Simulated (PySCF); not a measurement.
**NMR parameters of SbH2(SiH3)**

SbH2(SiH3), H5SbSi, point group C1.

Bonds: Sb1-Si4 2.583 Å. Sb1 carries H2, H3; Si4 carries H5, H6, H7.

GIAO calculations in PySCF 2.14.0 with density-fitted response routines on the PBE0-D3(BJ)/def2-SVP structure: isolated species, scalar relativity only through the core potential, equivalent atoms averaged; basis pcSseg-1 (def2-TZVP on Sb).

**Question.** Give the isotropic shieldings (ppm) with B3LYP, PBE0.

**Answer.** 
| atoms | environment | B3LYP | PBE0 |
| --- | --- | --- | --- |
| Si4 | silicon bonded to Sb, 3 H | 426.1 | 441.8 |
| H5/H6/H7 | hydrogen on a silicon bonded to Sb | 27.48 | 27.28 |
| H2/H3 | hydrogen on a Sb bonded to Si | 28.46 | 28.25 |
| HOMO–LUMO gap (eV) | – | 6.41 | 6.81 |

**Question.** And the chemical shifts, against references computed in the same way?

**Answer.** 
```json
{"atoms": "Si4", "nucleus, reference": "29Si, TMS", "B3LYP": "-88.3", "PBE0": "-89.8"}
{"atoms": "H5/H6/H7", "nucleus, reference": "1H, TMS", "B3LYP": "3.91", "PBE0": "3.98"}
{"atoms": "H2/H3", "nucleus, reference": "1H, TMS", "B3LYP": "2.92", "PBE0": "3.02"}
```

**Question.** Which part of the shielding of Si4 depends on the functional?

**Answer.** Diamagnetic: B3LYP 879, PBE0 879 ppm; paramagnetic: B3LYP -452, PBE0 -437 ppm. The diamagnetic part, set mainly by inner electrons, hardly moves; the paramagnetic part goes with low-lying magnetically allowed excitations and carries the spread.

Sb is described by an effective core potential, so it has no shielding of its own here; spin–orbit effects on the atoms bonded to it, which can be large, are absent, and the values of these neighbours are rough.

Wall time of the runs with 7 atoms in the input: B3LYP/pcSseg-1 Sb:def2-TZVP NMR shielding, 3.9 s; PBE0/pcSseg-1 Sb:def2-TZVP NMR shielding, 6 s. They ran on one thread of Arm Neoverse V2. Each time covers all that its run computed. The hosts were shared with other jobs.
